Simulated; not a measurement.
C₄H₂Zn⁻, that is Zn(CCH)2 with one electron more. The state is a doublet with charge -1. Geometry r2SCAN-D4/def2-SVP, that of the neutral singlet; atoms count from 1.

```tsv
atom	x (Å)	y (Å)	z (Å)
Zn1	0.0015	-0.0001	-0.0067
C2	-0.1245	1.8546	-0.0548
C3	-0.2088	3.0755	-0.0822
H4	-0.2825	4.1494	-0.1071
C5	0.1262	-1.8547	0.0454
C6	0.2090	-3.0754	0.0850
H7	0.2791	-4.1493	0.1204
```

The highest occupied level of the charge -1 doublet lies above zero (up to 1.64 eV). By energy differences it is unbound by 0.26 eV (vertical, to the charge 0 singlet, at PBE0-D4/def2-TZVPD) and held by the finite basis.

Question: Estimate the Mulliken populations from the PBE0/def2-TZVPD orbitals of the program.

Answer: 
```json
{"atom": "Zn1", "charge (e)": "-0.55", "spin (α − β)": "0.57", "d electrons": "9.95"}
{"atom": "C2", "charge (e)": "-0.45", "spin (α − β)": "-0.02", "d electrons": "–"}
{"atom": "C3", "charge (e)": "0.08", "spin (α − β)": "0.26", "d electrons": "–"}
{"atom": "H4", "charge (e)": "0.14", "spin (α − β)": "-0.02", "d electrons": "–"}
{"atom": "C5", "charge (e)": "-0.45", "spin (α − β)": "-0.02", "d electrons": "–"}
{"atom": "C6", "charge (e)": "0.08", "spin (α − β)": "0.26", "d electrons": "–"}
{"atom": "H7", "charge (e)": "0.14", "spin (α − β)": "-0.02", "d electrons": "–"}
```
Mulliken values and Mayer orders depend strongly on the basis. With diffuse functions, as here, like atoms can get unlike values, and bond orders can come out too low or too high.

Question: Where does the spin sit?

Answer: Summed by element: Zn 0.57, C 0.47, H -0.04, of 1 unpaired in all. Largest on single atoms: Zn1 0.57, C3 0.26, C6 0.26.

Question: And the Mayer bond orders between bonded heavy atoms (over 0.3)?

Answer: Zn1–C2 1.42 (1.86 Å); Zn1–C5 1.42 (1.86 Å); C2–C3 1.40 (1.22 Å); C5–C6 1.40 (1.22 Å).
